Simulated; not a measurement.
Reaction (formal exchange of groups at the Al–O bond): `[AlH2][O]C=S` + `O[SiH](F)CCl` → `O[Si](F)([AlH2])CCl` + `OC=S`

Calculated with an electronic-structure code (gas phase, PBE0-D4/def2-TZVP geometries, no zero-point term in ΔE). CCSD(T)/CBS adds triple-zeta CCSD(T) − MP2 to the extrapolated MP2 energy (def2 sets, frozen cores). This one scheme is used for every species. DFT in def2-TZVPP. HSE06 is defined as in plane-wave codes. One conformer a species, not always the lowest. Close contacts that the SMILES don't draw, and that count in the energies: Cl···Al 2.57 Å in `O[Si](F)([AlH2])CCl`.

`[AlH2][O]C=S`:

Z-matrix (Å, degrees):
```
Al
O 1 1.725
H 1 1.577 2 116.7
H 1 1.569 2 114.9 3 -180.0
C 2 1.319 1 132.6 3 -0.0
S 5 1.612 2 125.1 1 180.0
H 5 1.097 2 114.2 1 0.0
```

`O[SiH](F)CCl`:

Z-matrix (Å, degrees):
```
Si
F 1 1.594
C 1 1.874 2 106.7
O 1 1.624 2 111.4 3 -121.0
H 1 1.475 2 107.9 3 121.2
Cl 3 1.791 1 108.8 2 -74.6
H 3 1.091 1 111.8 2 167.0
H 3 1.090 1 112.5 2 44.4
H 4 0.961 1 116.8 2 76.6
```

`O[Si](F)([AlH2])CCl`:

Cartesian coordinates in Å:
```
O 0.957 -1.953 0.431
Si 0.749 -0.349 0.164
F 2.026 0.399 0.803
Al -0.160 0.496 -1.956
C -0.734 0.324 1.193
Cl -1.572 1.403 -0.007
H 1.448 -2.234 1.206
H 0.443 1.804 -2.623
H -1.201 -0.414 -2.738
H -0.489 0.954 2.048
H -1.468 -0.429 1.479
```

`OC=S`:

Cartesian coordinates in Å:
```
O 0.019 -0.634 -0.782
C -0.081 0.095 0.328
S -0.797 -0.415 1.671
H 0.485 -0.135 -1.464
H 0.373 1.088 0.248
```

```json
{"level": "LDA (SPW92)", "ΔE (kJ/mol)": "102.3", "difference from CCSD(T)/CBS": "-32.8"}
{"level": "PBE0-D4", "ΔE (kJ/mol)": "114.1", "difference from CCSD(T)/CBS": "-21.0"}
{"level": "r2SCAN0-D4", "ΔE (kJ/mol)": "131.9", "difference from CCSD(T)/CBS": "-3.2"}
{"level": "BHLYP-D4", "ΔE (kJ/mol)": "146.2", "difference from CCSD(T)/CBS": "11.1"}
{"level": "ωB97X-V", "ΔE (kJ/mol)": "130.8", "difference from CCSD(T)/CBS": "-4.3"}
{"level": "ωB97M-V", "ΔE (kJ/mol)": "133.5", "difference from CCSD(T)/CBS": "-1.6"}
{"level": "PBE-QIDH", "ΔE (kJ/mol)": "130.4", "difference from CCSD(T)/CBS": "-4.7"}
{"level": "r2SCAN", "ΔE (kJ/mol)": "128.8", "difference from CCSD(T)/CBS": "-6.3"}
{"level": "r2SCAN0", "ΔE (kJ/mol)": "132.8", "difference from CCSD(T)/CBS": "-2.3"}
{"level": "HSE06", "ΔE (kJ/mol)": "116.4", "difference from CCSD(T)/CBS": "-18.7"}
{"level": "CAM-B3LYP", "ΔE (kJ/mol)": "146.1", "difference from CCSD(T)/CBS": "11.0"}
{"level": "HF/def2-SVP", "ΔE (kJ/mol)": "161.6", "difference from CCSD(T)/CBS": "26.5"}
{"level": "MP2/def2-SVP", "ΔE (kJ/mol)": "148.9", "difference from CCSD(T)/CBS": "13.8"}
{"level": "MP2/def2-TZVPP", "ΔE (kJ/mol)": "145.6", "difference from CCSD(T)/CBS": "10.5"}
{"level": "CCSD(T)/def2-TZVPP", "ΔE (kJ/mol)": "137.1", "difference from CCSD(T)/CBS": "2.0"}
{"level": "MP2/CBS(def2)", "ΔE (kJ/mol)": "143.7", "difference from CCSD(T)/CBS": "8.6"}
{"level": "CCSD(T)/CBS", "ΔE (kJ/mol)": "135.1", "difference from CCSD(T)/CBS": "0"}
```

Q: What do rigid-rotor, harmonic-oscillator terms from PBE0-D4/def2-TZVP frequencies (298.15 K, 1 bar) make of the CCSD(T)/CBS value? (Best estimate.)

A: the program gave: ΔZPE = +5.5 kJ/mol, ΔH = +141.1 kJ/mol, ΔS = -8 J/(mol·K), ΔG = +143.5 kJ/mol. Modes under 50 cm⁻¹ make the entropy rough.

Largest T1 diagnostic among the species: 0.018.

At CCSD(T), def2-SVP lies +4.6 kJ/mol from the extrapolated value and def2-TZVPP +2.0 kJ/mol. From PBE to PBE0 (25 % exact exchange), in def2-TZVPP and without D4, ΔE moves by +9.0 kJ/mol. In def2-TZVPP, CCSD(T) changes the Hartree–Fock value by −32.0 kJ/mol (the triples alone add −5.4 kJ/mol) and MP2 changes it by −23.4 kJ/mol.

CCSD(T)/CBS has its own doubt, a few kJ/mol and more with outer-core shells, so smaller differences from it don't rank the levels.

Wall-clock times of runs on species here (5 to 11 atoms): PBE0-D4/def2-TZVPP single point (4 runs), 1.1 to 6 s each; BHLYP-D4/def2-TZVPP single point (4 runs), 1.1 to 3.9 s each; wB97X-V/def2-TZVPP single point (4 runs), 2.6 to 14 s each; B97M-V/def2-TZVPP single point (4 runs), 2.8 to 8.5 s each; PBE0-D4/def2-TZVP relaxation (4 runs), 11 to 56 s each; PBE0-D4/def2-TZVP vibrational analysis (4 runs), 22 s to 4.8 min each. They ran on 2 to 4 threads of various AMD EPYC, Arm Neoverse and Intel Xeon processors (where recorded). Some hosts were shared with other jobs. The program was a development build.
